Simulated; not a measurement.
Isolated molecules relaxed with PBE0-D4/def2-TZVP; ΔE leaves out vibrations. CBS: MP2 limit from def2 TZ/QZ plus the TZ coupled-cluster correction, frozen cores. This one scheme is used for every species. DFT in def2-TZVPP. B3LYP here is the variant with VWN-RPA as its local correlation; programs differ in this. For Br outer-core shells are correlated without core-valence functions, which leaves a few kJ/mol of doubt a bond. Scalar relativity is left out up to krypton. Each species was taken in one conformer, which may not be the lowest.

Consider the formal exchange of groups at the Si–Br bond: `CC[SiH](F)Br` + CH₄ → `CC[SiH](C)F` + HBr.

`CC[SiH](F)Br`:

Z-matrix (Å, degrees):
```
C
C 1 1.528
H 1 1.093 2 111.6
H 1 1.092 2 111.0 3 -119.8
H 1 1.092 2 111.4 3 120.3
Si 2 1.852 1 113.0 3 -59.6
H 2 1.096 1 111.0 3 61.2
H 2 1.095 1 111.1 3 179.0
Br 6 2.213 2 110.5 1 -178.5
F 6 1.596 2 109.5 1 -60.0
H 6 1.480 2 113.9 1 59.9
```

CH₄:

Cartesian coordinates in Å:
```
C 0.000 0.000 0.000
H 0.406 0.775 0.650
H 0.018 0.346 -1.033
H -1.027 -0.218 0.292
H 0.603 -0.903 0.092
```

`CC[SiH](C)F`:

```xyz
14

C    -0.542   -1.736   -0.023
C    -0.444   -0.568   -1.002
Si   -0.281    1.104   -0.195
C     1.200    1.236    0.919
F    -1.596    1.353    0.701
H    -0.660   -2.689   -0.544
H     0.353   -1.815    0.600
H    -1.397   -1.620    0.648
H    -1.326   -0.540   -1.651
H     0.414   -0.699   -1.673
H    -0.259    2.176   -1.227
H     1.168    0.486    1.713
H     2.122    1.089    0.349
H     1.247    2.222    1.386
```

HBr:

Z-matrix (Å, degrees):
```
Br
H 1 1.420
```

```json
{"level": "PBE-D4", "ΔE (kcal/mol)": "24.7", "difference from CCSD(T)/CBS": "-0.6"}
{"level": "r2SCAN-D4", "ΔE (kcal/mol)": "25.6", "difference from CCSD(T)/CBS": "0.3"}
{"level": "PBE0-D4", "ΔE (kcal/mol)": "25.0", "difference from CCSD(T)/CBS": "-0.3"}
{"level": "B3LYP-D4", "ΔE (kcal/mol)": "25.0", "difference from CCSD(T)/CBS": "-0.3"}
{"level": "ωB97X-V", "ΔE (kcal/mol)": "24.7", "difference from CCSD(T)/CBS": "-0.6"}
{"level": "ωB97M-V", "ΔE (kcal/mol)": "24.9", "difference from CCSD(T)/CBS": "-0.4"}
{"level": "B2PLYP", "ΔE (kcal/mol)": "25.4", "difference from CCSD(T)/CBS": "0.1"}
{"level": "PBE", "ΔE (kcal/mol)": "24.8", "difference from CCSD(T)/CBS": "-0.5"}
{"level": "r2SCAN", "ΔE (kcal/mol)": "25.7", "difference from CCSD(T)/CBS": "0.4"}
{"level": "PBE0", "ΔE (kcal/mol)": "25.1", "difference from CCSD(T)/CBS": "-0.2"}
{"level": "B3LYP", "ΔE (kcal/mol)": "25.1", "difference from CCSD(T)/CBS": "-0.2"}
{"level": "HF/def2-TZVPP", "ΔE (kcal/mol)": "26.5", "difference from CCSD(T)/CBS": "1.2"}
{"level": "MP2/def2-TZVPP", "ΔE (kcal/mol)": "25.8", "difference from CCSD(T)/CBS": "0.5"}
{"level": "SCS-MP2/def2-TZVPP", "ΔE (kcal/mol)": "25.3", "difference from CCSD(T)/CBS": "0.0"}
{"level": "CCSD/def2-TZVPP", "ΔE (kcal/mol)": "24.2", "difference from CCSD(T)/CBS": "-1.1"}
{"level": "CCSD(T)/def2-TZVPP", "ΔE (kcal/mol)": "24.2", "difference from CCSD(T)/CBS": "-1.1"}
{"level": "HF/def2-QZVPP", "ΔE (kcal/mol)": "26.5", "difference from CCSD(T)/CBS": "1.2"}
{"level": "MP2/def2-QZVPP", "ΔE (kcal/mol)": "26.4", "difference from CCSD(T)/CBS": "1.1"}
{"level": "SCS-MP2/def2-QZVPP", "ΔE (kcal/mol)": "25.9", "difference from CCSD(T)/CBS": "0.6"}
{"level": "HF/CBS(def2)", "ΔE (kcal/mol)": "26.4", "difference from CCSD(T)/CBS": "1.1"}
{"level": "MP2/CBS(def2)", "ΔE (kcal/mol)": "26.9", "difference from CCSD(T)/CBS": "1.6"}
{"level": "CCSD/CBS(def2)", "ΔE (kcal/mol)": "25.3", "difference from CCSD(T)/CBS": "0.0"}
{"level": "CCSD(T)/CBS", "ΔE (kcal/mol)": "25.3", "difference from CCSD(T)/CBS": "0"}
```

Largest T1 diagnostic among the species: 0.010.

In def2-TZVPP, CCSD(T) changes the Hartree–Fock value by −2.3 kcal/mol (the triples alone add +0.0 kcal/mol) and MP2 changes it by −0.8 kcal/mol.

CCSD(T)/CBS has its own doubt, a few kJ/mol and more with outer-core shells, so smaller differences from it don't rank the levels.

Wall-clock times of runs on species here (2 to 14 atoms): PBE-D4/def2-TZVPP single point (4 runs), 0.3 to 5.5 s each on 2 to 4 threads; B3LYP-D4/def2-TZVPP single point (4 runs), 0.4 to 11 s each on 2 to 4 threads; r2SCAN-D4/def2-TZVPP single point (4 runs), 0.6 to 8.6 s each on 2 to 4 threads; PBE0-D4/def2-TZVP vibrational analysis (3 runs), 1.7 to 81 s each on 2 to 4 threads; CCSD(T)/def2-QZVPP single point (2 runs), 4.8 to 6.5 s each on 2 threads; MP2/def2-QZVPP single point (2 runs), 10 to 12 s each on 2 to 4 threads, plus one NVIDIA H100 GPU for one of the runs. They ran on AMD EPYC 7R13 or AMD EPYC 9R45 (where recorded). Some hosts and some GPUs were shared, and the program was a development build.
